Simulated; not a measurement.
Reactions of CH₆BSb, SMILES `[BH2][SbH][CH3]`.

Program: an electronic-structure code. Geometries: PBE0-D4/def2-TZVP. ΔE: electronic, gas phase. CCSD(T)/CBS adds triple-zeta CCSD(T) − MP2 to the extrapolated MP2 energy (def2 sets, frozen cores). This one scheme is used for every species, atoms too. DFT in def2-TZVPP. No spin–orbit coupling; open shells (•) take unrestricted orbitals. Spin–orbit coupling would lower the free atoms: a little for B, C. def2 core potentials past Kr. Bonds to Sb, Te are less sure, by a few kJ/mol each and by 10 to 20 or more in all where they break to atoms, as the def2 sets lack core-valence functions. Each species was taken in one conformer, which may not be the lowest.

| reaction | HF/CBS(def2) (kcal/mol) | r2SCAN-D4 (kcal/mol) | B2PLYP (kcal/mol) | CCSD(T)/CBS(def2) (kcal/mol) |
| --- | --- | --- | --- | --- |
| `[BH2][SbH][CH3]` + H₂Te → `[BH2][SbH][TeH]` + CH₄ | -29.0 | -29.0 | -28.5 | -29.0 |
| `[BH2][SbH][CH3]` + `C#CC[TeH]` → `[BH2][SbH][TeH]` + `C#CCC` | -30.2 | -26.6 | -26.1 | -26.1 |
| `[BH2][SbH][CH3]` + `CCO` → `CC[O][SbH][CH3]` + BH₃ | -1.0 | 1.5 | 0.3 | 0.2 |
| `[BH2][SbH][CH3]` → `[BH2]`• + `[CH3][SbH]`• | 43.4 | 66.8 | 67.5 | 72.4 |
| `[BH2][SbH][CH3]` + `C[SiH2]N(C)[SiH3]` → `BN(C)[SiH2]C` + `[CH3][SbH][SiH3]` | -25.9 | -30.4 | -29.8 | -29.0 |
| `[BH2][SbH][CH3]` + `CC(=O)O` → `BOC(C)=O` + `[CH3][SbH2]` | -27.8 | -23.9 | -25.5 | -23.7 |
| `[BH2][SbH][CH3]` + `COC(N)[SiH3]` → `BC([SiH3])OC` + `[CH3][SbH][NH2]` | -7.1 | -13.4 | -11.6 | -11.7 |
| `[BH2][SbH][CH3]` + `CN1CN=C1O` → `[CH3][SbH][OH]` + `BC1=NCN1C` | -3.5 | -5.9 | -7.7 | -8.0 |
| `[BH2][SbH][CH3]` + H₂S → `[CH3][SbH][SH]` + BH₃ | -11.8 | -8.6 | -9.4 | -8.9 |
| `[BH2][SbH][CH3]` → B• + C• + 6 H• + Sb• | 494.2 | 668.0 | 661.2 | 667.5 |

Largest T1 diagnostic: 0.015, for `BOC(C)=O`.

Wall-clock times of runs on species here (3 to 16 atoms): PBE0-D4/def2-TZVPP single point (25 runs), 0.25 to 4.1 s each on 2 to 4 threads, plus one NVIDIA H100 GPU for 2 of the runs; PBE0-D4/def2-TZVP vibrational analysis (22 runs), 1.5 s to 4 min each on 2 to 4 threads, plus one NVIDIA H100 GPU for one of the runs. They ran on various AMD EPYC, Arm Neoverse and Intel Xeon processors (where recorded). Some hosts and some GPUs were shared, and the program was a development build.
